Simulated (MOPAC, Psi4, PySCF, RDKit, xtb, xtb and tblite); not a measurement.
Relaxed torsion scan: SMILES c1(sc(O)cc1)CC. Scanned: dihedral C1–C2–C3–S8; all other coordinates were relaxed at GFN2-xTB. Points at φ and −φ are mirror images.

Geometry of the scan point at -75° (Å):
```
16

C      2.2251     0.6910    -0.8801
C      1.6852    -0.1404     0.2857
C      0.1987    -0.2331     0.2455
C     -0.5854    -1.2617    -0.1583
C     -1.9753    -0.9925    -0.1021
C     -2.2399     0.2602     0.3471
O     -3.4604     0.8143     0.5100
S     -0.7778     1.1344     0.7119
H      1.8292     1.7033    -0.8353
H      1.9309     0.2470    -1.8284
H      3.3104     0.7399    -0.8391
H      2.0969    -1.1508     0.2375
H      2.0025     0.3141     1.2276
H     -0.1864    -2.2046    -0.4880
H     -2.7421    -1.6908    -0.3790
H     -3.3821     1.7124     0.8499
```

Levels of theory: GFN2-xTB (xtb and tblite); MMFF94 // GFN2-xTB (RDKit); B3LYP/def2-SVP // GFN2-xTB (Psi4); B3LYP-D3(BJ)/def2-SVP // GFN2-xTB (Psi4); PBE/def2-SVP // GFN2-xTB (Psi4); PBE-D3(BJ)/def2-SVP // GFN2-xTB (Psi4); UFF // GFN2-xTB (RDKit); PM6, restricted, heats of formation // GFN2-xTB (MOPAC); GFN1-xTB // GFN2-xTB (xtb); RKS-B3LYP/6-31G* = restricted B3LYP/6-31G*, spherical d, density fitting // GFN2-xTB (PySCF); RMP2/6-31G* = restricted MP2 (frozen core)/6-31G*, spherical d // GFN2-xTB run with PySCF; RKS-B3LYP/LANL2DZ = restricted B3LYP/LANL2DZ, with its core potentials past Ne // GFN2-xTB (PySCF).

Least-squares fit of E(φ) = a0 + Σ (a_n cos nφ + b_n sin nφ), n = 1 to 4, to the 24 scan points, in kJ/mol above the lowest point of each profile (levels whose profile four harmonics don't fit are not listed):

```json
[
 {"method": "GFN2-xTB", "a0": "2.21", "a1": "-0.51", "b1": "0.00", "a2": "1.60", "b2": "0.00", "a3": "0.98", "b3": "0.00", "a4": "-0.11", "b4": "0.00", "rms of fit": "0.07"},
 {"method": "MMFF94", "a0": "5.93", "a1": "4.74", "b1": "0.00", "a2": "5.82", "b2": "0.00", "a3": "0.89", "b3": "0.00", "a4": "-0.19", "b4": "0.00", "rms of fit": "0.11"},
 {"method": "B3LYP/def2-SVP", "a0": "2.37", "a1": "0.63", "b1": "0.00", "a2": "1.17", "b2": "0.00", "a3": "2.22", "b3": "0.00", "a4": "-0.01", "b4": "0.00", "rms of fit": "0.11"},
 {"method": "B3LYP-D3(BJ)/def2-SVP", "a0": "2.61", "a1": "0.08", "b1": "0.00", "a2": "0.98", "b2": "0.00", "a3": "2.28", "b3": "0.00", "a4": "-0.04", "b4": "0.00", "rms of fit": "0.11"},
 {"method": "PBE/def2-SVP", "a0": "2.27", "a1": "0.10", "b1": "0.00", "a2": "0.78", "b2": "0.00", "a3": "2.04", "b3": "0.00", "a4": "-0.02", "b4": "0.00", "rms of fit": "0.12"},
 {"method": "PBE-D3(BJ)/def2-SVP", "a0": "2.37", "a1": "-0.14", "b1": "0.00", "a2": "0.71", "b2": "0.00", "a3": "2.07", "b3": "0.00", "a4": "-0.04", "b4": "0.00", "rms of fit": "0.12"},
 {"method": "UFF", "a0": "5.82", "a1": "0.45", "b1": "0.00", "a2": "5.76", "b2": "0.00", "a3": "-0.92", "b3": "0.00", "a4": "-0.09", "b4": "0.00", "rms of fit": "0.04"},
 {"method": "PM6", "a0": "1.06", "a1": "0.03", "b1": "0.00", "a2": "0.80", "b2": "0.00", "a3": "0.38", "b3": "0.00", "a4": "-0.16", "b4": "0.00", "rms of fit": "0.02"},
 {"method": "GFN1-xTB", "a0": "2.14", "a1": "-0.99", "b1": "0.00", "a2": "1.61", "b2": "0.00", "a3": "0.63", "b3": "0.00", "a4": "-0.04", "b4": "0.00", "rms of fit": "0.04"},
 {"method": "RKS-B3LYP/6-31G*", "a0": "2.56", "a1": "0.83", "b1": "0.00", "a2": "1.50", "b2": "0.00", "a3": "2.26", "b3": "0.00", "a4": "0.16", "b4": "0.00", "rms of fit": "0.12"},
 {"method": "RMP2/6-31G*", "a0": "2.71", "a1": "0.30", "b1": "0.00", "a2": "1.84", "b2": "0.00", "a3": "1.97", "b3": "0.00", "a4": "0.21", "b4": "0.00", "rms of fit": "0.11"},
 {"method": "RKS-B3LYP/LANL2DZ", "a0": "2.74", "a1": "1.20", "b1": "0.00", "a2": "1.00", "b2": "0.00", "a3": "2.47", "b3": "0.00", "a4": "0.19", "b4": "0.00", "rms of fit": "0.13"}
]
```
